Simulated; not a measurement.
Pu+, 93 electrons, occupied as [Rn] 5f4 7s2 7p1 (not the ground configuration). Method: scalar-relativistic Kohn-Sham, PBE, spin-polarised, spherical densities, finite nucleus; open shells are filled with parallel spins first (spin-orbit coupling, left out, can overturn this in heavy ions); Fermi nuclear charge, rms radius 5.8948 fm; computed with a radial shooting solver on a logarithmic mesh with Libxc functionals.

Radial electron density D(r) = 4 pi r^2 rho(r):

r (bohr)   D(r) (e/bohr)   spin D(r)
0.0008689          20.60  -0.0000284
0.001197           30.92  -0.0000414
0.001648           45.25  -0.0000576
0.002288           64.56  -0.0000744
0.00315            87.19  -0.0000816
0.004338           110.7  -0.0000567
0.006022           129.8   0.0000519
0.008294           136.8    0.000324
0.01151            129.7    0.000885
0.01586            120.0     0.00173
0.02183            129.7     0.00248
0.03031            165.2     0.00189
0.04174            185.9    -0.00109
0.05794            160.9    0.000163
0.0798             150.2      0.0397
0.1099             178.8       0.200
0.1525             145.6       0.574
0.2101             111.6       0.936
0.2893             130.4       0.664
0.4016             80.24    -0.00173
0.5531             44.42       0.810
0.7678             35.75        3.05
1.057              19.44        3.79
1.456              11.14        2.39
2.021              4.705       0.718
2.784              1.759       0.266
3.833             0.9967       0.339
5.321             0.3223       0.183
7.328            0.04235      0.0335
10.17           0.001605     0.00151

D(r) has 4 maxima, at r = 0.00823, 0.0411, 0.115, 0.282 bohr, and minima at 0.0166, 0.0725, 0.202 bohr, inside which lie 1.83, 10.82, 30.11 electrons.

The run behind this needed 0.34 s of wall time on one thread (processor not recorded).
